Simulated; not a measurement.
Question: Cn, configuration [Rn] 5f14 6d10 7s2 (a chosen configuration; the ground configuration is not known). Calculated with a radial shooting solver on a logarithmic mesh with Libxc functionals: Dirac Kohn-Sham, LDA (Slater exchange, Perdew-Wang correlation), spin-unpolarised, spherical densities, point nucleus. Some entries of the table are withheld. Estimate them.

orbital  occ.  eigenvalue (hartree)  <r^2> (bohr^2)  <r> (bohr)
1s1/2       2             -7085.994       0.0001387    0.009725
2s1/2       2             -1440.045             (1)         (2)
2p1/2       2             -1394.421        0.001281     0.03116
2p3/2       4             -994.0062        0.002434     0.04462
3s1/2       2             -385.1409         0.01311      0.1062
3p1/2       2             -365.0421             (3)     0.09852
3p3/2       4             -268.1974             (4)      0.1225
3d3/2       4             -240.1584         0.01281      0.1044
3d5/2       6             -223.7229         0.01433      0.1109
4s1/2       2             -109.6874         0.05910      0.2283
4p1/2       2             -100.2822         0.05762      0.2244
4p3/2       4             -72.70127         0.08190      0.2684
4d3/2       4             -59.08760         0.07770         (5)
4d5/2       6             -54.66747         0.08455         (6)
4f5/2       6             -36.78549         0.07240      0.2505
4f7/2       8             -35.48564         0.07540      0.2559
5s1/2       2             -28.30015          0.2285      0.4516
5p1/2       2             -24.18542          0.2383      0.4602
5p3/2       4             -16.26318          0.3358      0.5469
5d3/2       4             -10.56992          0.3794      0.5785
5d5/2       6              -9.45885          0.4138      0.6044
6s1/2       2              -5.02151          0.9549      0.9257
6p1/2       2              -3.56661           1.101      0.9920
5f5/2       6              -2.75810          0.5761      0.7036
5f7/2       8              -2.52581          0.6049      0.7208
6p3/2       4              -1.93458           1.703       1.232
6d3/2       4              -0.37999           3.245       1.667
7s1/2       2              -0.35894           6.774       2.442
6d5/2       6              -0.26259           3.951       1.829

Answer: 
(1) 2s1/2 <r^2> (bohr^2): 0.001974
(2) 2s1/2 <r> (bohr): 0.03998
(3) 3p1/2 <r^2> (bohr^2): 0.01151
(4) 3p3/2 <r^2> (bohr^2): 0.01752
(5) 4d3/2 <r> (bohr): 0.2597
(6) 4d5/2 <r> (bohr): 0.2713

Time and hardware: the run behind this took 0.26 s (wall time) on one thread (processor not recorded).
